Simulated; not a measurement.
Relaxations of different proposals for one formula. BeH2. Multiplicity 1 throughout.

Calculation: Hartree-Fock/cc-pVDZ, restricted.

```
      start  first stationary point     final structure  point group  ΔE (kcal/mol)
-  --------  ----------------------  ------------------  -----------  -------------
A   bent 90                 minimum  same bonds, linear          D∞h            0.0
B    linear                 minimum  same bonds, linear          D∞h            0.0
C  bent 150                 minimum  same bonds, linear          D∞h            0.0
D  bent 120                 minimum  same bonds, linear          D∞h            0.0
```

ΔE is the electronic energy of the final structure above the lowest one found. Bonds are judged by distance (1.2 times the sum of covalent radii, 1.32 for bridging hydrogen, 1.5 where pieces are held stiffly; atoms across a flat four-ring of two O, N, S or halogen bridges, and doubly bridged s-block atoms, are not joined). An optimiser finds the nearest stationary point, so a lower structure may exist.
